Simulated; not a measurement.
Zr III, 38 electrons, occupied as [Kr] 4d2. Method: Dirac Kohn-Sham, PBEsol, spin-unpolarised, spherical densities, finite nucleus; open shells fill j = l - 1/2 first; Fermi nuclear charge, rms radius 4.2694 fm; computed with a radial shooting solver on a logarithmic mesh with Libxc functionals.

Normalised radial functions P(r) = r R(r) (large component), r in bohr:

```
   r/bohr * 3p3/2, o 4s1/2 (the largest magnitude, 1.6, reaches the edge; | marks zero, & curves that meet)
 0.002871                             *o
 0.003769                             * o
 0.004947                             * o
 0.006493                             * o
 0.008591                             |* o
  0.01128                             |* o
   0.0148                             | * o
  0.01943                             |  *o
   0.0255                             |  o *
  0.03374                             | o    *
  0.04429                             o         *
  0.05813                           o |            *
  0.07631                         o   |              *
    0.101                       o     |             *
   0.1325                        o    |         *
   0.1739                           o |*
   0.2283                  *          |   o
   0.2997       *                     |        o
   0.3965  *                          |        o
   0.5205     *                       | o
   0.6832              *      o       |
   0.8967             o        *      |
    1.186            o              * |
    1.557                o            *
    2.044                       o     *
    2.683                           o *
    3.522                             &
     4.66                             &
    6.116                             &
```

3p3/2: eigenvalue -327.30 eV, 1 radial node at r = 0.178 bohr, <r> = 0.466 bohr, 90 % of the charge inside 0.705 bohr. 4s1/2: eigenvalue -68.839 eV, 3 radial nodes at r = 0.0471, 0.191, 0.551 bohr, <r> = 1.21 bohr, 90 % of the charge inside 1.77 bohr.

Cost: the calculation behind this needed 0.1 s on one thread (processor not recorded).
